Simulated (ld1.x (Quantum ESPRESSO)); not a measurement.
**Wu–Cohen ultrasoft dataset for scandium (Sc), fully relativistic all-electron reference.**

scandium (Sc), ultrasoft, made with ld1.x (Quantum ESPRESSO) 7.5 (Wu–Cohen, fully relativistic). Core [Ar], reference 3d1 4s2 4p0. Waves: 4s (bound): rcut 2.30, rcutus 2.45 bohr; 4s channel at 0.95 Ry: rcut 2.30, rcutus 2.45 bohr; 4p (bound, empty): rcut 2.35, rcutus 2.90 bohr; 4p channel at 3.15 Ry: rcut 2.35, rcutus 2.90 bohr; 3d (bound): rcut 2.40, rcutus 3.05 bohr; 3d channel at 0.35 Ry: rcut 2.40, rcutus 3.05 bohr. Local part: all-electron potential smoothed inside 2.05 bohr (lloc = -1). Core correction: a·sin(br)/r model core inside 1.25 bohr. Augmentation charge: PSQ, radius 2.20 bohr.

Open shells are filled in proportion to 2j + 1 (rel_dist='average').

All-electron outer shells of the reference configuration (Wu–Cohen, scalar-relativistic, ld1.x):

```csv
shell,level (eV),outermost node (bohr),outermost maximum (bohr)
3s,-54.90,0.42,0.92
3p,-33.57,0.39,0.97
4s,-4.19,1.33,3.10
3d,-3.25,–,1.10
4p,-1.44,1.49,4.03
```

(1) Is a potential produced?

Answers

(1) No. ld1.x (Quantum ESPRESSO) 7.5 stopped with "chargeps: negative rho": the pseudo-density turned negative during the self-consistent test, most likely because a state had been found with a wrong node count and its wave set to zero before. Before that it printed "Warning: n=1, l=0 expected 0 nodes, found 1".

Cost: the run behind this lasted 0.66 s of wall time on one thread (processor not recorded).
